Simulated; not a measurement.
A set of 12 reactions (redistribution), with CCSD(T)/CBS values in kJ/mol:

| reaction | ΔE |
| --- | --- |
| `C[CH2][Mg][CH3]` + `N[BH][GeH3]` → `C[CH2][Mg][NH2]` + `C[BH][GeH3]` | 70.9 |
| `[NH2][SnH2][NH2]` + `NB/N=C/O` → `[NH2][SnH]([NH2])[NH2]` + `BN=CO` | 96.8 |
| `N[Si@H](Cl)[Si@@H](N)F` + `F[C]1=[C](F)[GeH2]1` → `N[Si@H](F)[Si@@H](N)F` + `F[C]1=[C](Cl)[GeH2]1` | -77.8 |
| `[CH3][In]([NH2])[NH2]` + `[NH2][Ta](=[O])([OH])[F]` → `[CH3][In]([NH2])[OH]` + `[NH2][Ta]([NH2])(=[O])[F]` | 21.0 |
| `[SiH3][B]1[O][GeH2]1` + `B1C[SiH2][SiH2]1` → `[BH]1[O][GeH2]1` + `[SiH3]C1B[SiH2][SiH2]1` | -17.4 |
| `C[Si](O)(Cl)Br` + `[Cl][InH][Cl]` → `O[SiH](Cl)Br` + `[CH3][In]([Cl])[Cl]` | 20.5 |
| `O[SiH2]O[SiH](Cl)Cl` + `C=C[SiH2]N[SiH3]` → `C=C[SiH2]N[SiH2]O` + `[SiH3]O[SiH](Cl)Cl` | 6.0 |
| `[NH2][GaH][SiH2][SiH3]` + `COBO` → `OBO[SiH2][SiH3]` + `[CH3][GaH][NH2]` | -141.8 |
| `[SH][InH2]` + `NBS` → `[SH][InH][SH]` + `BN` | -32.9 |
| `[F][In]([F])[Br]` + `[NH2][Ge]([NH2])([NH2])[NH2]` → `[NH2][In]([F])[Br]` + `[NH2][Ge]([NH2])([NH2])[F]` | -37.2 |
| `[CH3][Al]([CH3])[OH]` + `N=C(N)BO` → `[CH3][Al]([OH])[C](=N)N` + `CBO` | -2.9 |
| `[F][AlH][SeH]` + `O=C[SiH2][SiH2][AlH2]` → `[F][AlH][SiH2][SiH2][AlH2]` + `O=C[SeH]` | 39.3 |

Isolated molecules relaxed with PBE0-D4/def2-TZVP; ΔE leaves out vibrations. CBS: MP2 limit from def2 TZ/QZ plus the TZ coupled-cluster correction, frozen cores. This one scheme is used for every species. DFT in def2-TZVPP. B3LYP here is the variant with VWN-RPA as its local correlation; programs differ in this. def2 core potentials past Kr. For Br, Ga, Ge, In, Mg, Se, Sn, Ta outer-core shells are correlated without core-valence functions, which leaves a few kJ/mol of doubt a bond. Scalar relativity is left out up to krypton. Each species was taken in one conformer, which may not be the lowest. Close contacts that the SMILES don't draw, and that count in the energies: Al···F 1.96 Å in `[F][AlH][SiH2][SiH2][AlH2]`.

(1) Give the mean, mean absolute and largest difference (level minus CCSD(T)/CBS, kJ/mol) for: r2SCAN-D4, B3LYP-D4, ωB97X-V, PBE, r2SCAN, PBE0, B3LYP, SCS-MP2/def2-TZVPP, CCSD(T)/def2-TZVPP, HF/def2-QZVPP, SCS-MP2/def2-QZVPP, HF/CBS(def2), MP2/CBS(def2), CCSD/CBS(def2). (Estimate.)

The largest T1 diagnostic in the set is 0.020, for `[NH2][Ta](=[O])([OH])[F]` (customary mark 0.02).

CCSD(T)/CBS is a level of theory with its own doubt, and the functionals carry their triple-zeta basis error, so these figures describe this set and don't rank the functionals.

Results:

(1) The program gave:
```json
{"level": "r2SCAN-D4", "mean": "2.2", "mean absolute": "5.8", "largest": "-17.4"}
{"level": "B3LYP-D4", "mean": "2.0", "mean absolute": "3.7", "largest": "9.8"}
{"level": "ωB97X-V", "mean": "2.8", "mean absolute": "4.3", "largest": "10.3"}
{"level": "PBE", "mean": "4.7", "mean absolute": "8.8", "largest": "27.9"}
{"level": "r2SCAN", "mean": "2.4", "mean absolute": "5.8", "largest": "-16.4"}
{"level": "PBE0", "mean": "4.8", "mean absolute": "7.5", "largest": "20.0"}
{"level": "B3LYP", "mean": "3.3", "mean absolute": "4.3", "largest": "15.6"}
{"level": "SCS-MP2/def2-TZVPP", "mean": "-1.0", "mean absolute": "3.0", "largest": "6.1"}
{"level": "CCSD(T)/def2-TZVPP", "mean": "1.1", "mean absolute": "2.2", "largest": "4.6"}
{"level": "HF/def2-QZVPP", "mean": "4.3", "mean absolute": "7.7", "largest": "32.9"}
{"level": "SCS-MP2/def2-QZVPP", "mean": "-1.7", "mean absolute": "3.3", "largest": "-8.5"}
{"level": "HF/CBS(def2)", "mean": "4.3", "mean absolute": "7.7", "largest": "32.8"}
{"level": "MP2/CBS(def2)", "mean": "-3.0", "mean absolute": "3.7", "largest": "-11.6"}
{"level": "CCSD/CBS(def2)", "mean": "0.5", "mean absolute": "1.5", "largest": "7.0"}
```

Wall times of runs on species here (4 to 15 atoms): PBE0-D4/def2-TZVPP single point (48 runs), 0.6 to 11 s each on 2 to 4 threads, plus one NVIDIA H100 GPU for 5 of the runs; B3LYP-D4/def2-TZVPP single point (48 runs), 0.8 to 11 s each on 2 to 4 threads, plus one NVIDIA H100 GPU for 5 of the runs; wB97X-V/def2-TZVPP single point (48 runs), 1.6 to 18 s each on 2 to 4 threads, plus one NVIDIA H100 GPU for 5 of the runs; MP2/def2-QZVPP single point (44 runs), 3.2 to 44 s each on 2 to 4 threads, plus one NVIDIA H100 GPU for 6 of the runs; PBE0-D4/def2-TZVP relaxation (48 runs), 3.3 s to 2.9 min each on 2 to 4 threads, plus one NVIDIA H100 GPU for 7 of the runs; PBE0-D4/def2-TZVP vibrational analysis (38 runs), 9 s to 5.1 min each on 2 to 4 threads, plus one NVIDIA H100 GPU for 2 of the runs. They ran on various AMD EPYC, Arm Neoverse and Intel Xeon processors (where recorded). Some hosts and some GPUs were shared, and the program was a development build.
